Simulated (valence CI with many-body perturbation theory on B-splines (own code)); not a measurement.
E1 line list for Pa59+

Method: relativistic CI+MBPT: four valence electrons over a frozen Dirac-Fock core [Ar] 3d10, a basis of 11 s, 11 p, 9 d, 7 f, 5 g, 2 h, 1 i functions for each j, with the one-electron correlation potential Σ1, the two-electron term Σ2, the three-electron term Σ3, Breit, model QED; selected CI, second order for the rest (own B-spline code, finite nucleus).

The last digits are not significant, and no measured levels were compared; by estimate large intervals hold to a few tenths of a per cent, small ones and those within an open d or f shell to about a per cent.

Lines 151 to 200 of 252 in falling wavelength, among levels below 8495.1 × 10³ cm⁻¹, chosen from the strongest by gf and those to the six lowest levels. Wavelengths and rates use the calculated energies. Electric multipoles are in the length gauge, E1 and E2 with the static RPA response of the core. Weak lines are less certain than strong ones. Lines between different terms over intervals too small for the method are left out, as are lines whose strength nearly cancels. The highest levels of a list are the least certain.

Levels are named by their leading jj configuration (3d3/2^4 stands for four electrons in 3d with j = 3/2), which in mixed levels can hold well under half, so a name can repeat and another be missing. Letters in brackets count levels of one name in rising energy.

| λ vac (Å) | Upper | Lower | A (s⁻¹) | log gf | Branch % |
| --- | --- | --- | --- | --- | --- |
| 27.51 | (4s 4p1/2^2 4p3/2) J=1 | (4s^2 4p1/2^2) J=0 | 1.99e+12 | -0.17 | 95.4 |
| 27.46 | (4s 4p1/2 4p3/2 4d3/2) J=1 [b] | (4s^2 4p1/2 4d3/2) J=2 | 1.16e+12 | -0.41 | 23.3 |
| 27.44 | (4s 4p1/2 4p3/2^2) J=2 [b] | (4s^2 4p1/2 4p3/2) J=2 | 3.58e+12 | 0.31 | 97.8 |
| 27.39 | (4s 4p1/2 4p3/2 4d3/2) J=2 [c] | (4s^2 4p1/2 4d3/2) J=2 | 2.92e+11 | -0.78 | 4.8 |
| 27.32 | (4s 4p1/2 4p3/2^2) J=1 [b] | (4s^2 4p1/2 4p3/2) J=2 | 3.18e+12 | 0.03 | 67.6 |
| 27.27 | (4s 4p1/2 4p3/2 4d3/2) J=1 [c] | (4s^2 4p1/2 4d3/2) J=2 | 2.62e+12 | -0.06 | 57.5 |
| 27.26 | (4s 4p1/2 4p3/2 4d5/2) J=1 [c] | (4s^2 4p1/2 4d5/2) J=2 | 1.19e+12 | -0.40 | 54.0 |
| 27.24 | (4s 4p1/2 4p3/2 4d5/2) J=2 [c] | (4s^2 4p1/2 4d5/2) J=3 | 2.14e+12 | 0.08 | 65.9 |
| 27.23 | (4s 4p1/2 4p3/2 4d3/2) J=3 [c] | (4s^2 4p1/2 4d3/2) J=2 | 3.31e+12 | 0.41 | 76.7 |
| 27.20 | (4s 4p1/2 4p3/2^2) J=1 [a] | (4s^2 4p1/2 4p3/2) J=1 | 2.43e+12 | -0.09 | 92.2 |
| 27.16 | (4p1/2^2 4p3/2^2) J=2 | (4s 4p1/2^2 4p3/2) J=2 | 1.27e+12 | -0.15 | 41.3 |
| 27.16 | (4s 4p1/2 4p3/2 4d5/2) J=2 [c] | (4s^2 4p1/2 4d5/2) J=2 | 2.32e+11 | -0.89 | 7.1 |
| 27.14 | (4s 4p1/2 4p3/2 4d5/2) J=3 [d] | (4s^2 4p1/2 4d5/2) J=3 | 2.23e+12 | 0.24 | 62.1 |
| 27.10 | (4s 4p1/2 4p3/2^2) J=2 [b] | (4s^2 4p1/2 4p3/2) J=1 | 3.52e+10 | -1.71 | 1.0 |
| 26.99 | (4s 4p1/2 4p3/2 4d5/2) J=2 [d] | (4s^2 4p1/2 4d5/2) J=3 | 8.73e+11 | -0.32 | 19.2 |
| 26.98 | (4s 4p1/2 4p3/2^2) J=1 [b] | (4s^2 4p1/2 4p3/2) J=1 | 1.48e+12 | -0.32 | 31.4 |
| 26.91 | (4s 4p1/2 4p3/2 4d5/2) J=2 [d] | (4s^2 4p1/2 4d5/2) J=2 | 1.78e+12 | -0.02 | 39.2 |
| 26.81 | (4s 4p3/2^3) J=1 | (4s^2 4p3/2^2) J=2 | 4.81e+12 | 0.19 | 69.5 |
| 26.31 | (4s 4p1/2 4p3/2 4d3/2) J=1 [d] | (4s^2 4p1/2 4d3/2) J=2 | 1.03e+11 | -1.50 | 1.2 |
| 26.28 | (4s 4p1/2 4p3/2 4d3/2) J=0 [a] | (4s 4p1/2^2 4p3/2) J=1 | 2.33e+11 | -1.62 | 83.1 |
| 26.27 | (4s 4p1/2 4p3/2 4d3/2) J=1 [a] | (4s 4p1/2^2 4p3/2) J=1 | 1.68e+07 | -5.28 | 0.0 |
| 26.23 | (4s 4p1/2 4p3/2 4d3/2) J=2 [a] | (4s 4p1/2^2 4p3/2) J=1 | 1.45e+11 | -1.13 | 22.1 |
| 26.08 | (4s 4p1/2 4p3/2 4d3/2) J=2 [d] | (4s^2 4p1/2 4d3/2) J=2 | 6.60e+11 | -0.47 | 7.2 |
| 25.23 | (4s 4p1/2 4p3/2 4d3/2) J=1 [a] | (4s 4p1/2^2 4p3/2) J=2 | 5.31e+10 | -1.82 | 38.8 |
| 25.20 | (4s 4p1/2 4p3/2 4d3/2) J=2 [a] | (4s 4p1/2^2 4p3/2) J=2 | 3.49e+11 | -0.78 | 53.1 |
| 25.11 | (4s 4p1/2 4p3/2 4d5/2) J=2 [a] | (4s^2 4p1/2 4d3/2) J=2 | 6.17e+09 | -2.53 | 0.6 |
| 25.00 | (4s 4p1/2 4p3/2 4d3/2) J=3 [a] | (4s 4p1/2^2 4p3/2) J=2 | 8.20e+10 | -1.27 | 46.9 |
| 24.93 | (4s 4p1/2 4p3/2 4d3/2) J=2 [b] | (4s 4p1/2^2 4p3/2) J=1 | 9.30e+10 | -1.36 | 3.3 |
| 24.74 | (4s 4p1/2 4p3/2 4d5/2) J=3 [a] | (4s^2 4p1/2 4d3/2) J=2 | 3.10e+08 | -3.70 | 0.0 |
| 24.67 | (4s 4p1/2 4p3/2 4d3/2) J=1 [b] | (4s 4p1/2^2 4p3/2) J=1 | 1.78e+11 | -1.31 | 3.6 |
| 24.61 | (4s 4p1/2 4p3/2 4d3/2) J=2 [c] | (4s 4p1/2^2 4p3/2) J=1 | 2.19e+10 | -2.00 | 0.4 |
| 24.52 | (4s 4p1/2 4p3/2 4d3/2) J=1 [c] | (4s 4p1/2^2 4p3/2) J=1 | 3.43e+10 | -2.03 | 0.8 |
| 24.46 | (4s 4p1/2 4p3/2 4d5/2) J=3 [b] | (4s^2 4p1/2 4d3/2) J=2 | 1.54e+09 | -3.02 | 0.1 |
| 24.42 | (4s 4p1/2 4p3/2 4d5/2) J=1 [a] | (4s^2 4p1/2 4d3/2) J=2 | 3.29e+10 | -2.05 | 2.9 |
| 24.28 | (4s^2 4d3/2^2) J=2 | (4s^2 4p1/2 4d3/2) J=1 | 6.23e+12 | 0.44 | 54.8 |
| 24.26 | (4s 4p1/2 4p3/2 4d5/2) J=2 [b] | (4s^2 4p1/2 4d3/2) J=2 | 1.73e+09 | -3.12 | 0.1 |
| 24.00 | (4s 4p1/2 4p3/2 4d5/2) J=3 [c] | (4s^2 4p1/2 4d3/2) J=2 | 6.35e+08 | -3.42 | 0.0 |
| 23.99 | (4s 4p1/2 4p3/2 4d3/2) J=2 [b] | (4s 4p1/2^2 4p3/2) J=2 | 7.45e+11 | -0.49 | 26.1 |
| 23.94 | (4s^2 4p3/2 4d3/2) J=2 | (4s^2 4p1/2 4p3/2) J=2 | 3.96e+12 | 0.23 | 59.0 |
| 23.84 | (4s^2 4p3/2 4d3/2) J=3 | (4s^2 4p1/2 4p3/2) J=2 | 4.65e+12 | 0.44 | 100.0 |
| 23.84 | (4s 4p1/2 4p3/2 4d5/2) J=1 [b] | (4s^2 4p1/2 4d3/2) J=2 | 2.94e+09 | -3.12 | 0.2 |
| 23.82 | (4s^2 4p3/2 4d3/2) J=1 | (4s^2 4p1/2 4p3/2) J=2 | 7.27e+11 | -0.73 | 12.7 |
| 23.79 | (4s 4p1/2 4p3/2 4d3/2) J=3 [b] | (4s 4p1/2^2 4p3/2) J=2 | 4.30e+12 | 0.41 | 85.5 |
| 23.75 | (4s 4p1/2 4p3/2 4d3/2) J=1 [b] | (4s 4p1/2^2 4p3/2) J=2 | 3.56e+12 | -0.04 | 71.4 |
| 23.73 | (4s 4p1/2 4p3/2 4d3/2) J=1 [d] | (4s 4p1/2^2 4p3/2) J=1 | 6.84e+12 | 0.24 | 77.5 |
| 23.73 | (4s^2 4d3/2^2) J=0 | (4s^2 4p1/2 4d3/2) J=1 | 1.15e+13 | -0.01 | 99.5 |
| 23.70 | (4s 4p1/2 4p3/2 4d3/2) J=2 [c] | (4s 4p1/2^2 4p3/2) J=2 | 5.63e+12 | 0.37 | 93.1 |
| 23.68 | (4s^2 4p3/2 4d3/2) J=2 | (4s^2 4p1/2 4p3/2) J=1 | 2.74e+12 | 0.06 | 40.8 |
| 23.61 | (4s 4p1/2 4p3/2 4d3/2) J=1 [c] | (4s 4p1/2^2 4p3/2) J=2 | 1.78e+12 | -0.35 | 39.0 |
| 23.58 | (4s 4p1/2 4p3/2 4d3/2) J=3 [c] | (4s 4p1/2^2 4p3/2) J=2 | 9.41e+11 | -0.26 | 21.9 |

Cost: the calculation behind this needed 3 min of wall time on one thread of Intel Xeon Platinum 8559C (Emerald Rapids). The host was shared, so the time is rough.
